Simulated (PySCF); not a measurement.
H3B, triplet, at a GFN2-xTB geometry (a higher spin typed on purpose: for a closed-shell molecule this is an excited state), with bond 4-1 at 1.6 times its length.

Input for PySCF:
```python
from pyscf import gto, scf, dft

mol = gto.Mole()
mol.atom = '''
    B     0.01341086    0.14932676    0.04706255
    H    -1.04990262   -0.38191496   -0.18922688
    H     0.22889948   -0.79909918    0.77006940
    H     1.19827161    0.60541252   -1.33408598
'''
mol.basis = 'def2-svp'
mol.spin = 2
mol.verbose = 4
mol.build()

mf = dft.UKS(mol)
mf.xc = 'pbe'
mf.kernel()
```

Question: What does this run give for the Mulliken (on the basis functions themselves) charges in atom order, nuclear repulsion energy, HOMO energy, <S^2>?

Answer: 
The Mulliken (on the basis functions themselves) charges in atom order is B1 -0.23, H2 0.04, H3 0.04, H4 0.16. The nuclear repulsion energy comes out as 6.4878 Eh. The HOMO energy comes out as -4.81 eV and the <S^2> is 2.003.

These values belong to the state on which the SCF converged, which isn't shown to be the lowest.
